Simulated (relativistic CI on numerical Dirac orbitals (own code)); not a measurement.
Calculated at this level of theory: Dirac-Coulomb-Breit CI, separate exchange-only KLI orbitals for each configuration, model QED (radiative potential, 1s self-energy scaled to tabulated hydrogen-like ionisation energies), unscaled Slater integrals (own radial code, finite nucleus).

CI space (outside the closed core [Ne]): 3s, 3p, 3d, 4s, 4p, 4d, 4f, 5s, 5p, 5d, 5f, 5g, 6s, 6p, 6d, 7s, 7p. Levels of other configurations are missing.

At this charge energies of transitions that change n are usually good to better than 1 %, and those within a shell (Δn = 0) to a few per cent.

Outline of the computed level scheme of Db XCV. Lowest level of each configuration: 3s 2S_1/2 at 0.0 eV; 3p 2P°_1/2 at 284.2 eV; 3d 2D_3/2 at 2720.3 eV; 4s 2S_1/2 at 7944.9 eV; 4p 2P°_1/2 at 8059.6 eV; 4d 2D_3/2 at 9045.1 eV; 4f 2F°_5/2 at 9276.9 eV; 5s 2S_1/2 at 11423.9 eV; 5p 2P°_1/2 at 11480.5 eV.

Some strong electric-dipole decays among the lowest 15 levels: 4f 2F°_7/2 → 3d 2D_5/2 (1.1e+15 s⁻¹); 4f 2F°_5/2 → 3d 2D_3/2 (1.1e+15 s⁻¹); 4d 2D_5/2 → 3p 2P°_3/2 (5.6e+14 s⁻¹); 4p 2P°_1/2 → 3s 2S_1/2 (3.9e+14 s⁻¹); 4s 2S_1/2 → 3p 2P°_3/2 (3.5e+14 s⁻¹); 4d 2D_3/2 → 3p 2P°_1/2 (3.4e+14 s⁻¹); 5p 2P°_1/2 → 3s 2S_1/2 (2.0e+14 s⁻¹); 5s 2S_1/2 → 3p 2P°_3/2 (1.5e+14 s⁻¹).

Timing: the calculation behind this took 1.2 s of wall time on one thread (processor not recorded).
